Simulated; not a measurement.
The same redistribution along the group C, Si, Ge.

Calculated with an electronic-structure code (gas phase, PBE0-D4/def2-TZVP geometries, no zero-point term in ΔE). CCSD(T)/CBS adds triple-zeta CCSD(T) − MP2 to the extrapolated MP2 energy (def2 sets, frozen cores). DFT in def2-TZVPP. B3LYP here is the variant with VWN-RPA as its local correlation; programs differ in this. For Br, Ge outer-core shells are correlated without core-valence functions, which leaves a few kJ/mol of doubt a bond. Scalar relativity is left out up to krypton. One conformer a species, not always the lowest. Close contacts that the SMILES don't draw, and that count in the energies: Br···B 2.32 Å in `BCBr`; O···B 1.68 Å in `BCO`.

| reaction | CCSD(T)/CBS(def2) (kJ/mol) |
| --- | --- |
| `BCBr` + `OB(O)F` → `BCO` + `OB(F)Br` | ? |
| `B[SiH2]Br` + `OB(O)F` → `B[SiH2]O` + `OB(F)Br` | 69 |
| `[BH2][GeH2][Br]` + `OB(O)F` → `[BH2][GeH2][OH]` + `OB(F)Br` | 118 |

(1) Fill in the missing values. (Estimate.)

Largest T1 diagnostic: 0.012, for `[BH2][GeH2][OH]`.

## Answers

(1) The program gave: `BCBr` + `OB(O)F` → `BCO` + `OB(F)Br`: +116.2 kJ/mol.

Wall times of runs on species here (5 to 8 atoms): PBE0-D4/def2-TZVPP single point (8 runs), 1 to 3.7 s each; PBE0-D4/def2-TZVP vibrational analysis (8 runs), 33 s to 2.1 min each. They ran on 2 threads of various AMD EPYC and Arm Neoverse processors (where recorded). Some hosts were shared, and the program was a development build.
